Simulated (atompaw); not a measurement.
Building the PAW (atompaw) potential for Ni (Z = 28) (PBE, scalar-relativistic).

Input for atompaw 4.2.0.5:

```
Ni 28
GGA-PBE scalarrelativistic loggrid 1500 logderivrange -3 5 201
4 4 3 0 0 0
4 0 1.75
4 1 0.25
3 2 8
0 0 0
c
c
c
v
c
c
v
v
2
3.00 2.85 2.50 1.85
y
0.2
n
y
0.35
n
y
0.35
n
custom polynom2 7 10 vanderbiltortho sinc
3 0 vpsmatchnc
3.00
3.00
3.00
3.00
1.00
1.00
PWSCFOUT
UPFDX 0.0125d0 UPFXMIN -7.d0 UPFZMESH 28.d0
END
```

Command:

```bash
atompaw < Ni.input > Ni.log
```

Resulting log (summary file):

```
Completed calculations for Ni (AE)

 Exchange-correlation type: GGA, Perdew-Burke-Ernzerhof

 Radial integration grid is logarithmic
 r0 =   2.9784097E-04 h =   8.3395472E-03   n =      1500 rmax =   8.0000000E+01

 Scalar relativistic calculation

 AEatom converged in  44 iterations
   nz     =  28.00
   delta  =       1.901695722534E-17

 All Electron Orbital energies:
  n  l      occupancy      energy
  1  0      2.0000000E+00 -6.0362586E+02
  2  0      2.0000000E+00 -7.2201081E+01
  3  0      2.0000000E+00 -8.2023426E+00
  4  0      1.7500000E+00 -4.4035847E-01
  2  1      6.0000000E+00 -6.2120943E+01
  3  1      6.0000000E+00 -5.2866781E+00
  4  1      2.5000000E-01 -1.0922197E-01
  3  2      8.0000000E+00 -6.9107153E-01

 Total energy
   Total                    :    -3040.99246689265055

 ---
 Completed calculations for Ni (SC)

 Exchange-correlation type: GGA, Perdew-Burke-Ernzerhof

 Radial integration grid is logarithmic
 r0 =   2.9784097E-04 h =   8.3395472E-03   n =      1500 rmax =   8.0000000E+01

 Scalar relativistic calculation

 SCatom converged in   1 iterations
   nz     =  28.00
   delta  =       1.105519189485E-18

 Valence Electron Orbital energies:
  n  l      occupancy      energy
   4  0      1.7500000E+00 -4.4035847E-01
   4  1      2.5000000E-01 -1.0922197E-01
   3  2      8.0000000E+00 -6.9107153E-01

 Total energy
   Total                    :    -3040.99246689266738
   Valence                  :     -185.10296237428855

 PAW parameters:
       lmax =            2
         rc =    3.0176839140733493
        irc =         1107
   rc_shape =    2.8703881769783988
    rc_vloc =    2.5118002000979489
    rc_core =    1.8602939017216180
   Vloc: VPS match (norm-conservation) with l= 3;e=   0.0000E+00
   Projector type: improved polynomial pseudization + Vanderbilt ortho.
   Sinc^2 compensation charge shape zeroed at   2.8704E+00

 Number of basis functions     6
 No.   n  nodes  l      Energy         Cp coeff         Occ
  1    4    3    0   -0.4403585E+00  0.3715331E+02  0.1750000E+01
  2  999    4    0    0.2000000E+00  0.5464644E+00  0.0000000E+00
  3    4    2    1   -0.1092220E+00  0.2099030E+03  0.2500000E+00
  4  999    3    1    0.3500000E+00  0.2078566E+02  0.0000000E+00
  5    3    0    2   -0.6910715E+00  0.6101605E+02  0.8000000E+01
  6  999    1    2    0.3500000E+00  0.2241283E+03  0.0000000E+00

 Eigenvalues of overlap operator (in the basis of projectors):
    1        4.95905523E-02
    2        5.53107190E-01
    3        1.32870294E+02
    4        2.17463405E+02
    5        1.27957889E+03
    6        3.94981158E+03

 Orbital leakage outside PAW augmentation regions
   orb  is_core?  %out_of_sphere
   1 0    T           0.00
   2 0    T           0.00
   3 0    T           0.00
   4 0    F          35.31
   2 1    T           0.00
   3 1    T           0.00
   4 1    F          71.38
   3 2    F           1.15

 Summary of PAW energies
   Total valence energy     :   -185.10297031995694
   Smooth energy            :     28.35110638221071
   One center               :   -213.45407670216764
   Smooth kinetic           :     45.81260094166530
   Vloc energy              :    -11.60742082484280
   Smooth exch-corr         :     -6.23135617443414
   One-center xc            :   -120.18901465429781
```

The run took about 5.6 s on one core of a shared server CPU.
